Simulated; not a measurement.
Coulomb parameter of the 6d shell of the dubnium ion Db2+ in the model configuration [Rn] 5f14 6d1.5 7s1.5, as a second difference U = [E(n + 0.25) + E(n - 0.25) - 2 E(n)] / (0.25)^2 with all orbitals relaxed. "Bare": the charge of the atom changes with n. "Screened": the 7s shell takes up the change at fixed total charge, which measures U(6d,6d) + U(7s,7s) - 2 U(6d,7s). All-electron calculation, scalar-relativistic Kohn-Sham, PBE, spin-unpolarised, spherical densities, finite nucleus; Fermi nuclear charge, rms radius 5.96 fm (estimated from 0.836 A^(1/3) + 0.57 fm). Program: a radial shooting solver on a logarithmic mesh with Libxc functionals.

\begin{tabular}{lrr}
case & configuration & E - E(n) (eV) \\ \hline
start & [Rn] 5f14 6d1.5 7s1.5 & 0.000 \\
bare +0.25 & [Rn] 5f14 6d1.75 7s1.5 & -4.509 \\
bare -0.25 & [Rn] 5f14 6d1.25 7s1.5 & 5.111 \\
screened +0.25 & [Rn] 5f14 6d1.75 7s1.25 & 0.467 \\
screened -0.25 & [Rn] 5f14 6d1.25 7s1.75 & -0.445 \\
\end{tabular}

U(bare) = 9.639 eV, U(screened by 7s) = 0.353 eV, against the Slater integral F0(6d,6d) = 11.499 eV with frozen orbitals.

Cost: 5 timed runs behind this took 0.15 to 0.16 s of wall time each (median 0.15 s), on one thread (processor not recorded).
